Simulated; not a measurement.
Species: Cu III. Configuration: [Ar] 3d9. All-electron calculation, Dirac Kohn-Sham, Wu-Cohen GGA, spin-unpolarised, spherical densities, finite nucleus; open shells fill j = l - 1/2 first; Fermi nuclear charge, rms radius 3.8823 fm. Program: a radial shooting solver on a logarithmic mesh with Libxc functionals.

Normalised radial functions P(r) = r R(r) (large component), r in bohr:

r	3p3/2	3d5/2
0.001952	0.0010	0.0000
0.00282	0.0021	0.0000
0.004042	0.0043	0.0000
0.005793	0.0085	0.0000
0.00837	0.0171	0.0001
0.012	0.0332	0.0004
0.0172	0.0631	0.0011
0.02484	0.1175	0.0032
0.03561	0.2058	0.0085
0.05145	0.3404	0.0222
0.07375	0.5031	0.0539
0.1057	0.6371	0.1220
0.1527	0.6136	0.2550
0.2189	0.2851	0.4646
0.3138	-0.3520	0.7281
0.4533	-1.0182	0.9565
0.6498	-1.2404	1.0133
0.9388	-0.9244	0.8632
1.346	-0.4412	0.6008
1.929	-0.1248	0.3302
2.787	-0.0167	0.1281

3p3/2: eigenvalue -96.634 eV, 1 radial node at r = 0.261 bohr, <r> = 0.749 bohr, 90 % of the charge inside 1.16 bohr. 3d5/2: eigenvalue -29.505 eV, 0 radial nodes, <r> = 0.924 bohr, 90 % of the charge inside 1.61 bohr.

Run time: the calculation behind this took 0.08 s (wall time) on one thread (processor not recorded).
